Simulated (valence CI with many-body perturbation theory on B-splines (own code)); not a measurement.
## E1 line list for Sg99+

Method: valence CI with perturbative core correlation (CI+MBPT): five valence electrons over a frozen Dirac-Fock core [He], radial functions for each j: 11 s, 11 p, 10 d, 8 f, 5 g, 2 h, with the one-electron correlation potential Σ1, the two-electron term Σ2, the three-electron term Σ3, Breit, model QED; selected CI, second order for the rest, scaled by the run's own slope (own B-spline code, finite nucleus).

The last digits are not significant, and no measured levels were compared; by estimate large intervals hold to a few tenths of a per cent, small ones and those within an open d or f shell to about a per cent. Among the levels kept, up to 5700 cm⁻¹ of a level comes from second order outside the variational space, and about a tenth of that is noise between levels of different J, which matters for small intervals.

Lines 51 to 100 of 599 in falling wavelength, among levels below 2424.6 Ry, chosen from the strongest by gf and those to the six lowest levels. Wavelengths and rates use the calculated energies. Electric multipoles are in the length gauge, E1 and E2 with the static RPA response of the core. Weak lines are less certain than strong ones. Lines between different terms over intervals too small for the method are left out, as are lines whose strength nearly cancels.

Levels are named by their leading jj configuration (3d3/2^4 stands for four electrons in 3d with j = 3/2), which in mixed levels can hold well under half, so a name can repeat and another be missing. Letters in brackets count levels of one name in rising energy.

| λ vac (Å) | Upper | Lower | A (s⁻¹) | log gf | Branch % |
| --- | --- | --- | --- | --- | --- |
| 23.27 | (2s 2p1/2^2 2p3/2 3d5/2) J=9/2 | (2s^2 2p1/2 2p3/2 3d5/2) J=9/2 | 2.70e+10 | -1.66 | 1.0 |
| 23.24 | (2s 2p1/2^2 2p3/2 3d5/2) J=3/2 [a] | (2s^2 2p1/2 2p3/2 3d5/2) J=3/2 [b] | 2.46e+10 | -2.10 | 0.0 |
| 23.09 | (2s 2p1/2^2 2p3/2 3d5/2) J=7/2 [a] | (2s^2 2p1/2 2p3/2 3d5/2) J=7/2 [b] | 2.69e+10 | -1.76 | 0.0 |
| 23.04 | (2s^2 2p1/2^2 5p3/2) J=3/2 | (2s^2 2p1/2^2 5s) J=1/2 | 5.91e+12 | 0.27 | 3.7 |
| 22.94 | (2s 2p1/2^2 2p3/2 3s) J=5/2 | (2s^2 2p1/2 2p3/2 3s) J=5/2 | 3.03e+10 | -1.84 | 0.0 |
| 22.85 | (2s 2p1/2^2 2p3/2 3d5/2) J=9/2 | (2s^2 2p1/2 2p3/2 3d5/2) J=7/2 [a] | 9.70e+10 | -1.12 | 3.5 |
| 22.82 | (2s 2p1/2^2 2p3/2 3p3/2) J=7/2 | (2s^2 2p1/2 2p3/2 3p3/2) J=7/2 | 2.10e+10 | -1.88 | 0.0 |
| 22.81 | (2s 2p1/2^2 2p3/2 3p3/2) J=5/2 [a] | (2s^2 2p1/2 2p3/2 3p3/2) J=5/2 [b] | 1.55e+10 | -2.14 | 0.0 |
| 22.61 | (2s 2p1/2^2 2p3/2 3d5/2) J=7/2 [a] | (2s^2 2p1/2 2p3/2 3d5/2) J=5/2 [b] | 4.07e+10 | -1.60 | 0.0 |
| 22.59 | (2s 2p1/2^2 2p3/2 3p3/2) J=5/2 [a] | (2s^2 2p1/2 2p3/2 3p3/2) J=3/2 [b] | 1.31e+10 | -2.22 | 0.0 |
| 22.55 | (2s 2p1/2^2 2p3/2 3d3/2) J=7/2 | (2s^2 2p1/2 2p3/2 3d3/2) J=7/2 | 3.01e+10 | -1.74 | 0.0 |
| 22.51 | (2s 2p1/2^2 2p3/2 3d3/2) J=5/2 [a] | (2s^2 2p1/2 2p3/2 3d3/2) J=3/2 [a] | 2.29e+10 | -1.98 | 0.0 |
| 22.48 | (2s 2p1/2^2 2p3/2 3p3/2) J=7/2 | (2s^2 2p1/2 2p3/2 3p3/2) J=5/2 [a] | 1.20e+10 | -2.14 | 0.0 |
| 22.42 | (2s 2p1/2^2 2p3/2 3s) J=5/2 | (2s^2 2p1/2 2p3/2 3s) J=3/2 [a] | 2.75e+10 | -1.91 | 0.0 |
| 22.36 | (2s 2p1/2^2 2p3/2 3d3/2) J=5/2 [a] | (2s^2 2p1/2 2p3/2 3d3/2) J=5/2 [a] | 3.22e+10 | -1.84 | 0.0 |
| 22.28 | (2s 2p1/2 2p3/2^3) J=5/2 | (2s^2 2p3/2^3) J=3/2 | 4.46e+10 | -1.70 | 0.0 |
| 22.24 | (2s 2p1/2^2 2p3/2 3d5/2) J=5/2 [a] | (2s^2 2p1/2 2p3/2 3d5/2) J=5/2 [a] | 3.35e+10 | -1.83 | 0.0 |
| 22.14 | (2s 2p1/2^2 2p3/2 3d5/2) J=5/2 [a] | (2s^2 2p1/2 2p3/2 3d5/2) J=3/2 [a] | 5.05e+10 | -1.65 | 0.0 |
| 22.07 | (2s 2p1/2^2 2p3/2 3p1/2) J=5/2 | (2s^2 2p1/2 2p3/2 3p1/2) J=5/2 | 3.29e+10 | -1.84 | 0.0 |
| 22.04 | (2s 2p1/2^2 2p3/2 3d3/2) J=3/2 [a] | (2s^2 2p1/2 2p3/2 3d3/2) J=3/2 [a] | 2.56e+10 | -2.13 | 0.0 |
| 22.03 | (2s 2p1/2^2 2p3/2 3d5/2) J=1/2 | (2s^2 2p1/2 2p3/2 3d5/2) J=3/2 [b] | 5.95e+10 | -2.06 | 0.0 |
| 21.90 | (2s 2p1/2^2 2p3/2 3p3/2) J=3/2 [a] | (2s^2 2p1/2 2p3/2 3p3/2) J=3/2 [a] | 3.18e+10 | -2.04 | 0.0 |
| 21.82 | (2s 2p1/2^2 2p3/2 3p1/2) J=5/2 | (2s^2 2p1/2 2p3/2 3p1/2) J=3/2 [a] | 1.83e+10 | -2.10 | 0.0 |
| 21.60 | (2s 2p1/2^2 2p3/2 3p1/2) J=3/2 [a] | (2s^2 2p1/2 2p3/2 3p1/2) J=3/2 [a] | 4.00e+10 | -1.95 | 0.0 |
| 21.53 | (2s 2p1/2^2 2p3/2 3d5/2) J=7/2 [a] | (2s^2 2p1/2 2p3/2 3d5/2) J=9/2 | 1.26e+10 | -2.15 | 0.0 |
| 21.48 | (2s 2p1/2^2 2p3/2 3p1/2) J=3/2 [a] | (2s^2 2p1/2 2p3/2 3p1/2) J=1/2 | 4.20e+10 | -1.93 | 0.0 |
| 21.46 | (2s 2p1/2^2 2p3/2 3d5/2) J=3/2 [a] | (2s^2 2p1/2 2p3/2 3d5/2) J=5/2 [a] | 4.67e+10 | -1.89 | 0.0 |
| 21.38 | (2s 2p1/2^2 2p3/2 3s) J=3/2 [a] | (2s^2 2p1/2 2p3/2 3s) J=3/2 [b] | 2.78e+10 | -2.12 | 0.0 |
| 21.00 | (2s 2p1/2^2 2p3/2 3s) J=3/2 [a] | (2s^2 2p1/2 2p3/2 3s) J=1/2 | 3.04e+10 | -2.09 | 0.0 |
| 20.86 | (2s 2p1/2^2 2p3/2 3p3/2) J=5/2 [a] | (2s^2 2p1/2 2p3/2 3p3/2) J=7/2 | 1.63e+10 | -2.20 | 0.0 |
| 20.65 | (2s 2p1/2^2 2p3/2^2) J=5/2 | (2s^2 2p1/2 2p3/2^2) J=5/2 | 4.53e+10 | -1.76 | 0.0 |
| 20.42 | (2s 2p1/2^2 2p3/2 3p3/2) J=1/2 [a] | (2s^2 2p1/2 2p3/2 3p3/2) J=3/2 [a] | 5.94e+10 | -2.13 | 0.0 |
| 20.19 | (2s 2p1/2^2 2p3/2 3p1/2) J=3/2 [b] | (2s^2 2p1/2 2p3/2 3p1/2) J=3/2 [b] | 2.42e+10 | -2.23 | 0.0 |
| 20.15 | (2s 2p1/2^2 2p3/2^2) J=5/2 | (2s^2 2p1/2 2p3/2^2) J=3/2 | 5.75e+10 | -1.68 | 0.0 |
| 19.83 | (2s^2 2p1/2 2p3/2 3d5/2) J=1/2 | (2s^2 2p1/2 2p3/2 3p3/2) J=1/2 [b] | 2.65e+11 | -1.50 | 0.0 |
| 19.75 | (2s^2 2p1/2 2p3/2 3d5/2) J=3/2 [b] | (2s^2 2p1/2 2p3/2 3p3/2) J=1/2 [b] | 4.38e+11 | -0.99 | 0.0 |
| 19.74 | (2s^2 2p1/2 2p3/2 3d5/2) J=5/2 [a] | (2s^2 2p1/2 2p3/2 3p3/2) J=5/2 [b] | 2.20e+11 | -1.11 | 0.0 |
| 19.66 | (2s^2 2p1/2 2p3/2 3d5/2) J=3/2 [a] | (2s^2 2p1/2 2p3/2 3p3/2) J=3/2 [b] | 3.15e+11 | -1.14 | 0.0 |
| 19.58 | (2s^2 2p1/2 2p3/2 3d5/2) J=5/2 [a] | (2s^2 2p1/2 2p3/2 3p3/2) J=3/2 [b] | 7.80e+10 | -1.57 | 0.0 |
| 19.36 | (2s 2p1/2^2 2p3/2 3d5/2) J=3/2 [b] | (2s 2p1/2^2 2p3/2 3p3/2) J=1/2 [b] | 7.17e+11 | -0.79 | 0.0 |
| 19.32 | (2s^2 2p1/2 2p3/2 3d5/2) J=5/2 [b] | (2s^2 2p1/2 2p3/2 3p3/2) J=5/2 [b] | 1.01e+11 | -1.47 | 0.0 |
| 19.31 | (2s 2p1/2^2 2p3/2 3d5/2) J=5/2 [a] | (2s 2p1/2^2 2p3/2 3p3/2) J=5/2 [a] | 4.17e+11 | -0.85 | 0.0 |
| 19.19 | (2s 2p1/2^2 2p3/2 3d5/2) J=5/2 [b] | (2s 2p1/2^2 2p3/2 3p3/2) J=3/2 [b] | 8.76e+11 | -0.54 | 0.0 |
| 19.18 | (2s 2p1/2^2 2p3/2 3d5/2) J=7/2 [a] | (2s 2p1/2^2 2p3/2 3p3/2) J=5/2 [a] | 8.01e+11 | -0.45 | 0.0 |
| 19.17 | (2s^2 2p1/2 2p3/2 3d5/2) J=5/2 [b] | (2s^2 2p1/2 2p3/2 3p3/2) J=3/2 [b] | 4.83e+11 | -0.80 | 0.0 |
| 19.07 | (2s 2p1/2^2 2p3/2 3p3/2) J=3/2 [b] | (2s^2 2p1/2 2p3/2 3p3/2) J=1/2 [b] | 3.55e+10 | -2.11 | 0.0 |
| 19.06 | (2s 2p1/2^2 2p3/2 3d5/2) J=3/2 [a] | (2s 2p1/2^2 2p3/2 3p3/2) J=1/2 [a] | 3.86e+11 | -1.07 | 0.0 |
| 19.04 | (2s 2p1/2^2 2p3/2 3d5/2) J=7/2 [b] | (2s 2p1/2^2 2p3/2 3p3/2) J=5/2 [b] | 9.18e+11 | -0.40 | 0.0 |
| 18.99 | (2s 2p1/2^2 2p3/2 3d5/2) J=3/2 [b] | (2s 2p1/2^2 2p3/2 3p3/2) J=3/2 [b] | 2.96e+11 | -1.19 | 0.0 |
| 18.99 | (2s^2 2p1/2 2p3/2 3d5/2) J=7/2 [b] | (2s^2 2p1/2 2p3/2 3p3/2) J=5/2 [b] | 8.87e+11 | -0.42 | 0.0 |

How does gf follow from A for the line at 22.07 Å?

gf = 1.4992 × (2J+1)_upper × A / σ², with σ = 4530097 cm⁻¹ and 2J+1 = 6: gf = 0.0144.

Run time: a run of the calculation behind this needed 95 s on one thread of Arm Neoverse V1. The host was shared with other jobs, which can slow a run.
